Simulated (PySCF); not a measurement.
Bonding in `FC[C@H]1C[SiH2]N[SiH2]1`

Compound: C3H10FNSi2.
SMILES with atom numbers: `[F:1][CH2:2][C@H:3]1[CH2:4][SiH2:5][NH:6][SiH2:7]1` (hydrogens: H8, H9 on C2; H10 on C3; H11, H12 on C4; H13, H14 on Si5; H15 on N6; H16, H17 on Si7)

Structure used (GFN2-xTB), in Å, numbered top down from 1:
```
atom  x, y, z in Å
F1     2.7245    1.2424   -0.5672
C2     2.1250    0.0205   -0.3461
C3     0.6225    0.1219   -0.5279
C4    -0.0535   -1.2234   -0.2480
Si5   -1.9075   -0.9175    0.0495
N6    -1.7336    0.6899    0.6751
Si7   -0.1852    1.4635    0.5670
H8     2.3850   -0.2686    0.6779
H9     2.5866   -0.6809   -1.0520
H10    0.4378    0.3870   -1.5738
H11    0.3838   -1.6565    0.6541
H12    0.1427   -1.9296   -1.0559
H13   -2.6975   -0.9351   -1.1879
H14   -2.4911   -1.8090    1.0554
H15   -2.5139    1.1721    1.0839
H16    0.4527    1.5734    1.8833
H17   -0.2855    2.7620   -0.0970
```

Bond orders from the PBE0/pcSseg-1 density (PySCF). The structure is a single GFN2-xTB conformer in the gas phase; no vibrational or solvent corrections.

**Question.** Where do the orders between heavy atoms depart from those drawn in the SMILES?

**Answer.** The largest departure is 0.153, at Si7–C3 (drawn single, 0.847). Drawn single, order below 0.88: F1–C2 (0.872) and Si7–C3 (0.847).

**Question.** Set the Mayer orders of the bonds between heavy atoms beside their lengths.

**Answer.** 
```json
{"bond": "F1–C2", "drawn as": "single", "length (Å)": "1.379", "Mayer order": "0.872"}
{"bond": "C2–C3", "drawn as": "single", "length (Å)": "1.517", "Mayer order": "1.032"}
{"bond": "C3–C4", "drawn as": "single", "length (Å)": "1.531", "Mayer order": "0.997"}
{"bond": "C4–Si5", "drawn as": "single", "length (Å)": "1.902", "Mayer order": "0.901"}
{"bond": "Si5–N6", "drawn as": "single", "length (Å)": "1.734", "Mayer order": "0.972"}
{"bond": "N6–Si7", "drawn as": "single", "length (Å)": "1.734", "Mayer order": "0.971"}
{"bond": "Si7–C3", "drawn as": "single", "length (Å)": "1.911", "Mayer order": "0.847"}
```

Bonds between the same two heavy elements. C–C: lowest C3–C4 (0.997, 1.531 Å), highest C2–C3 (1.032, 1.517 Å). C–Si: lowest Si7–C3 (0.847, 1.911 Å), highest C4–Si5 (0.901, 1.902 Å). N–Si: all 2 within 0.02 of one another (0.971 to 0.972).

**Question.** And the bonds to hydrogen?

**Answer.** C–H: 0.93 to 0.95 (5 bonds); H–Si: 0.92 to 0.93 (4 bonds); H–N: 0.93 (1 bond).

**Question.** Sum the orders of all bonds at each heavy atom with more than one neighbour and set the sums beside the valence in the SMILES.

**Answer.** C2 3.809 (drawn 4), C3 3.802 (drawn 4), C4 3.792 (drawn 4), Si5 3.714 (drawn 4), N6 2.871 (drawn 3), Si7 3.659 (drawn 4). Orders between atoms that aren't bonded are not in these sums.

For a closed shell the Mayer order of atoms A and B is Σ (PS)μν (PS)νμ over the basis functions μ on A and ν on B, with P the density and S the overlap matrix.

Cost: the PBE0/pcSseg-1 NMR shielding run behind this (17 atoms in its input) took 27 s (wall time) on one thread of Arm Neoverse V2, with a peak memory of 0.99 GiB. The host was shared with other jobs.
